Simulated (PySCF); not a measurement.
B3LYP has the VWN-RPA correlation part, as in Gaussian. 

All values below come from PySCF with B3LYP-D3(BJ)/def2-TZVP, for methylenecyclobutane (C5H8) at a fixed geometry with a planar ring. The real molecule's ring is slightly puckered, with a low barrier at the planar form; this run computes no frequencies.

```python
import json, numpy as np
from pyscf import gto, dft
from fastk import lowrank_exchange
atoms = """
C      1.853701    -0.683159    -0.352312
C      0.632441    -0.233031    -0.120289
C      0.081606     1.019587     0.541420
C     -1.359554     0.500927     0.258620
C     -0.759200    -0.769745    -0.412865
H      2.730430    -0.122652    -0.049477
H      2.022420    -1.629085    -0.853598
H      0.335057     1.124159     1.598024
H      0.343224     1.951954     0.037591
H     -1.951064     0.302976     1.150958
H     -1.943138     1.131684    -0.409892
H     -0.997252    -1.711092     0.085920
H     -0.988672    -0.882522    -1.474099
"""
def scf(charge, spin, dm0=None):
    mol = gto.M(atom=atoms, basis='def2-tzvp', ecp={}, charge=charge, spin=spin, verbose=4, max_memory=5040)
    mf = dft.KS(mol, xc='b3lyp').density_fit(auxbasis="def2-universal-jkfit")
    mf.disp = 'd3bj'
    mf.grids.level = 3
    mf.conv_tol = 1e-8
    mf.max_cycle = 60
    mf.kernel(dm0)
    if not mf.converged:
        mf = mf.newton().run(mf.mo_coeff, mf.mo_occ).undo_soscf()
    return mf
mf = scf(0, 0)
lowrank_exchange(mf)  # same exchange matrices as the stock routine, built faster for response steps
e, occ = np.ravel(mf.mo_energy), np.ravel(mf.mo_occ)
ev = 27.211386245988
occupied, empty = np.sort(e[occ > 0]) * ev, np.sort(e[occ == 0]) * ev
print("highest occupied levels (eV):", np.round(occupied[-6:], 3))
print("lowest empty levels (eV):", np.round(empty[:6], 3))
res = dict(converged=bool(mf.converged), energy=mf.e_tot, dispersion=float(mf.get_dispersion()) if mf.do_disp() else 0.0, nlc=bool(mf.do_nlc()), nao=mf.mol.nao, cycles=mf.cycles,
           occupied=occupied[-8:].tolist(), empty=empty[:8].tolist(), dipole=mf.dip_moment().tolist(), s2=float(mf.spin_square()[0]),
           mulliken=mf.mulliken_pop(verbose=3)[1].tolist(), meta_lowdin=mf.mulliken_meta(verbose=3)[1].tolist())
mf.grids = dft.gen_grid.Grids(mf.mol).set(level=1).build()  # coarser grid for the response steps
for singlet, n in ((True, 6), (False, 3)):
    td = mf.TDA(); td.singlet = singlet; td.nstates = n; td.conv_tol = 1e-4; td.kernel(); td.analyze(verbose=3)
    res["singlets" if singlet else "triplets"] = dict(e=(td.e * ev).tolist(), converged=np.ravel(td.converged).tolist(), f=td.oscillator_strength().tolist() if singlet else None)
dm = mf.make_rdm1()
res["vertical"] = []
for charge, spin in [(1, 1)]:
    ion = scf(charge, spin, np.array([dm / 2, dm / 2]) if dm.ndim == 2 else dm.sum(0))
    res["vertical"].append(dict(charge=charge, spin=spin, energy=ion.e_tot, converged=bool(ion.converged), s2=float(ion.spin_square()[0]), homo=float(np.ravel(ion.mo_energy)[np.ravel(ion.mo_occ) > 0].max() * ev)))
json.dump(res, open("result.json", "w"))
```

Output (fastk is a local helper that only speeds up exchange builds; the second block of atomic charges is the meta-Löwdin one):

```
nuclear repulsion = 167.418829537341
number of shells = 87
number of NR pGTOs = 294
number of NR cGTOs = 203
basis = def2-tzvp
ecp = {}

******** <class 'pyscf.df.df_jk.DFRKS'> ********
method = DFRKS
initial guess = minao
damping factor = 0
level_shift factor = 0
DIIS = <class 'pyscf.scf.diis.CDIIS'>
diis_start_cycle = 1
diis_space = 8
diis_damp = 0
SCF conv_tol = 1e-08
SCF conv_tol_grad = None
SCF max_cycles = 60
direct_scf = False
XC library pyscf.dft.libxc version 7.1.2
    S. Lehtola, C. Steigemann, M. J. T. Oliveira, and M. A. L. Marques,  SoftwareX 7, 1–5 (2018)
XC functionals = b3lyp
    P. J. Stephens, F. J. Devlin, C. F. Chabalowski, and M. J. Frisch,  J. Phys. Chem. 98, 11623 (1994)
radial grids:
    Treutler-Ahlrichs [JCP 102, 346 (1995); DOI:10.1063/1.469408] (M4) radial grids

becke partition: Becke, JCP 88, 2547 (1988); DOI:10.1063/1.454033
grids dens level: 3
symmetrized grids: False
small_rho_cutoff = 0
Initial guess from minao.
tot grids = 149056
******** <class 'pyscf.df.df.DF'> ********
auxbasis = def2-universal-jkfit
Calc dispersion correction with DFTD3.
Parameters: xc=b3lyp, version=d3bj, atm=False
init E= -195.810370753813
  HOMO = -0.29942803809633  LUMO = -0.0783797498061105  gap/eV = 6.01503
cycle= 1 E= -195.336588180852  delta_E= 0.474  |g|= 0.423  |ddm|= 2.64
  HOMO = -0.180164998489037  LUMO = 0.0473668447491823  gap/eV = 6.19146
cycle= 2 E= -195.321135191575  delta_E= 0.0155  |g|= 0.49  |ddm|= 0.908
  HOMO = -0.251219392687947  LUMO = -0.00338530094613176  gap/eV = 6.74391
cycle= 3 E= -195.385703976607  delta_E= -0.0646  |g|= 0.0408  |ddm|= 0.595
  HOMO = -0.250107659914026  LUMO = -0.00023653433496662  gap/eV = 6.79934
cycle= 4 E= -195.38579094194  delta_E= -8.7e-05  |g|= 0.0349  |ddm|= 0.0531
  HOMO = -0.24989550555539  LUMO = -0.000915892876424351  gap/eV = 6.77508
cycle= 5 E= -195.386067505837  delta_E= -0.000277  |g|= 0.00919  |ddm|= 0.0271
  HOMO = -0.249955340595186  LUMO = -0.000881955378616794  gap/eV = 6.77763
cycle= 6 E= -195.386089038144  delta_E= -2.15e-05  |g|= 0.00126  |ddm|= 0.00714
  HOMO = -0.249957772626647  LUMO = -0.000887003674822751  gap/eV = 6.77756
cycle= 7 E= -195.386089393618  delta_E= -3.55e-07  |g|= 0.000323  |ddm|= 0.000969
  HOMO = -0.249954829265612  LUMO = -0.000878821488743853  gap/eV = 6.77770
cycle= 8 E= -195.386089417515  delta_E= -2.39e-08  |g|= 3.16e-05  |ddm|= 0.000246
  HOMO = -0.249956111285584  LUMO = -0.000879729554952746  gap/eV = 6.77771
cycle= 9 E= -195.386089417805  delta_E= -2.91e-10  |g|= 6.14e-06  |ddm|= 3.83e-05
  HOMO = -0.249954782735781  LUMO = -0.000878573204794009  gap/eV = 6.77771
Extra cycle  E= -195.386089417797  delta_E= 7.73e-12  |g|= 8.7e-06  |ddm|= 9.38e-06
converged SCF energy = -195.386089417797
highest occupied levels (eV): [-10.732  -9.713  -9.355  -8.973  -8.421  -6.802]
lowest empty levels (eV): [-0.024  1.078  1.659  1.902  2.521  2.843]
Calc dispersion correction with DFTD3.
Parameters: xc=b3lyp, version=d3bj, atm=False
Dipole moment(X, Y, Z, Debye): -0.51935,  0.19137,  0.09879
 ** Mulliken atomic charges  **
charge of    0C =     -0.29540
charge of    1C =      0.00429
charge of    2C =     -0.13847
charge of    3C =     -0.19941
charge of    4C =     -0.13853
charge of    5H =      0.10722
charge of    6H =      0.10723
charge of    7H =      0.09258
charge of    8H =      0.09264
charge of    9H =      0.09130
charge of   10H =      0.09130
charge of   11H =      0.09266
charge of   12H =      0.09259
 ** Mulliken atomic charges  **
charge of    0C =     -0.29912
charge of    1C =      0.04152
charge of    2C =     -0.21882
charge of    3C =     -0.20144
charge of    4C =     -0.21882
charge of    5H =      0.11562
charge of    6H =      0.11562
charge of    7H =      0.11381
charge of    8H =      0.11382
charge of    9H =      0.10509
charge of   10H =      0.10509
charge of   11H =      0.11381
charge of   12H =      0.11382
tot grids = 45680

******** <class 'pyscf.tdscf.rks.TDA'> for <class 'pyscf.df.df_jk.DFRKS'> ********
nstates = 6 singlet
deg_eia_thresh = 1.000e-03
wfnsym = None
conv_tol = 0.0001
eigh lindep = 1e-12
eigh level_shift = 0
eigh max_cycle = 100

Excitation energies (eV)
[6.92217036 6.97598325 7.14687503 7.4179027  7.62032326 7.78512989]

** Singlet excitation energies and oscillator strengths **
Excited State   1:      6.92217 eV    179.11 nm  f=0.3086
Excited State   2:      6.97598 eV    177.73 nm  f=0.0000
Excited State   3:      7.14688 eV    173.48 nm  f=0.0000
Excited State   4:      7.41790 eV    167.14 nm  f=0.0018
Excited State   5:      7.62032 eV    162.70 nm  f=0.0038
Excited State   6:      7.78513 eV    159.26 nm  f=0.0000

******** <class 'pyscf.tdscf.rks.TDA'> for <class 'pyscf.df.df_jk.DFRKS'> ********
nstates = 3 triplet
deg_eia_thresh = 1.000e-03
wfnsym = None
conv_tol = 0.0001
eigh lindep = 1e-12
eigh level_shift = 0
eigh max_cycle = 100

Excitation energies (eV)
[4.24002736 6.66907445 6.86884654]

** Triplet excitation energies and oscillator strengths **
Excited State   1:      4.24003 eV    292.41 nm  f=0.0000
Excited State   2:      6.66907 eV    185.91 nm  f=0.0000
Excited State   3:      6.86885 eV    180.50 nm  f=0.0000

nuclear repulsion = 167.418829537341
number of shells = 87
number of NR pGTOs = 294
number of NR cGTOs = 203
basis = def2-tzvp
ecp = {}

******** <class 'pyscf.df.df_jk.DFUKS'> ********
method = DFUKS
initial guess = minao
damping factor = 0
level_shift factor = 0
DIIS = <class 'pyscf.scf.diis.CDIIS'>
diis_start_cycle = 1
diis_space = 8
diis_damp = 0
SCF conv_tol = 1e-08
SCF conv_tol_grad = None
SCF max_cycles = 60
direct_scf = False
number electrons alpha = 19  beta = 18
XC library pyscf.dft.libxc version 7.1.2
    S. Lehtola, C. Steigemann, M. J. T. Oliveira, and M. A. L. Marques,  SoftwareX 7, 1–5 (2018)
XC functionals = b3lyp
    P. J. Stephens, F. J. Devlin, C. F. Chabalowski, and M. J. Frisch,  J. Phys. Chem. 98, 11623 (1994)
radial grids:
    Treutler-Ahlrichs [JCP 102, 346 (1995); DOI:10.1063/1.469408] (M4) radial grids

becke partition: Becke, JCP 88, 2547 (1988); DOI:10.1063/1.454033
grids dens level: 3
symmetrized grids: False
small_rho_cutoff = 0
tot grids = 149056
******** <class 'pyscf.df.df.DF'> ********
auxbasis = def2-universal-jkfit
Calc dispersion correction with DFTD3.
Parameters: xc=b3lyp, version=d3bj, atm=False
init E= -195.386089417798
  alpha nocc = 19  HOMO = -0.249956362927847  LUMO = -0.000879974833942754
  beta  nocc = 18  HOMO = -0.30946889194021  LUMO = -0.249956362927847

WARN: HOMO -0.249956362927847 >= LUMO -0.249956362927847

cycle= 1 E= -194.999021843788  delta_E= 0.387  |g|= 0.271  |ddm|= 0.433
  alpha nocc = 19  HOMO = -0.537269697881848  LUMO = -0.309476520572513
  beta  nocc = 18  HOMO = -0.547378501619477  LUMO = -0.504287496537177
  HOMO = -0.537269697882  LUMO = -0.504287496537  gap/eV = 0.89749
cycle= 2 E= -194.888023739455  delta_E= 0.111  |g|= 0.514  |ddm|= 0.709
  alpha nocc = 19  HOMO = -0.528481666106827  LUMO = -0.225528254822191
  beta  nocc = 18  HOMO = -0.54427828445594  LUMO = -0.439096106339107
  HOMO = -0.528481666107  LUMO = -0.439096106339  gap/eV = 2.43230
cycle= 3 E= -195.045728793131  delta_E= -0.158  |g|= 0.0839  |ddm|= 0.386
  alpha nocc = 19  HOMO = -0.518936383323581  LUMO = -0.21806156826678
  beta  nocc = 18  HOMO = -0.522342409699376  LUMO = -0.427507574989928
  HOMO = -0.518936383324  LUMO = -0.42750757499  gap/eV = 2.48790
cycle= 4 E= -195.049367963421  delta_E= -0.00364  |g|= 0.0219  |ddm|= 0.0711
  alpha nocc = 19  HOMO = -0.518787797424301  LUMO = -0.216904709288837
  beta  nocc = 18  HOMO = -0.524100660244  LUMO = -0.422659665489359
  HOMO = -0.518787797424  LUMO = -0.422659665489  gap/eV = 2.61578
cycle= 5 E= -195.049653481079  delta_E= -0.000286  |g|= 0.00785  |ddm|= 0.0288
  alpha nocc = 19  HOMO = -0.519505946137341  LUMO = -0.216565572685397
  beta  nocc = 18  HOMO = -0.523583778257114  LUMO = -0.422121500013343
  HOMO = -0.519505946137  LUMO = -0.422121500013  gap/eV = 2.64997
cycle= 6 E= -195.049690837384  delta_E= -3.74e-05  |g|= 0.0053  |ddm|= 0.009
  alpha nocc = 19  HOMO = -0.51984290249785  LUMO = -0.216814902142364
  beta  nocc = 18  HOMO = -0.52407571467804  LUMO = -0.422094583414985
  HOMO = -0.519842902498  LUMO = -0.422094583415  gap/eV = 2.65987
cycle= 7 E= -195.049706023516  delta_E= -1.52e-05  |g|= 0.00144  |ddm|= 0.00404
  alpha nocc = 19  HOMO = -0.519939266588094  LUMO = -0.217001475247059
  beta  nocc = 18  HOMO = -0.524039112180279  LUMO = -0.422155123775809
  HOMO = -0.519939266588  LUMO = -0.422155123776  gap/eV = 2.66084
cycle= 8 E= -195.049708190377  delta_E= -2.17e-06  |g|= 0.000359  |ddm|= 0.00244
  alpha nocc = 19  HOMO = -0.51993983322524  LUMO = -0.21702254657313
  beta  nocc = 18  HOMO = -0.524055550216624  LUMO = -0.422157612158543
  HOMO = -0.519939833225  LUMO = -0.422157612159  gap/eV = 2.66079
cycle= 9 E= -195.049708292414  delta_E= -1.02e-07  |g|= 0.000152  |ddm|= 0.000584
  alpha nocc = 19  HOMO = -0.519933536400595  LUMO = -0.217013827054114
  beta  nocc = 18  HOMO = -0.524040059651896  LUMO = -0.422146659281353
  HOMO = -0.519933536401  LUMO = -0.422146659281  gap/eV = 2.66092
cycle= 10 E= -195.049708303578  delta_E= -1.12e-08  |g|= 5.59e-05  |ddm|= 0.000129
  alpha nocc = 19  HOMO = -0.519935037756727  LUMO = -0.217014959624777
  beta  nocc = 18  HOMO = -0.52404793584229  LUMO = -0.422149472927636
  HOMO = -0.519935037757  LUMO = -0.422149472928  gap/eV = 2.66088
cycle= 11 E= -195.049708305488  delta_E= -1.91e-09  |g|= 1.35e-05  |ddm|= 5.51e-05
  alpha nocc = 19  HOMO = -0.51993645432013  LUMO = -0.217019197714869
  beta  nocc = 18  HOMO = -0.524047298440401  LUMO = -0.422153974645216
  HOMO = -0.51993645432  LUMO = -0.422153974645  gap/eV = 2.66080
Extra cycle  E= -195.049708305482  delta_E= 6.48e-12  |g|= 1.65e-05  |ddm|= 2.71e-05
converged SCF energy = -195.049708305482  <S^2> = 0.75261275  2S+1 = 2.002611
```

Cost: around 90 core-seconds (rough).
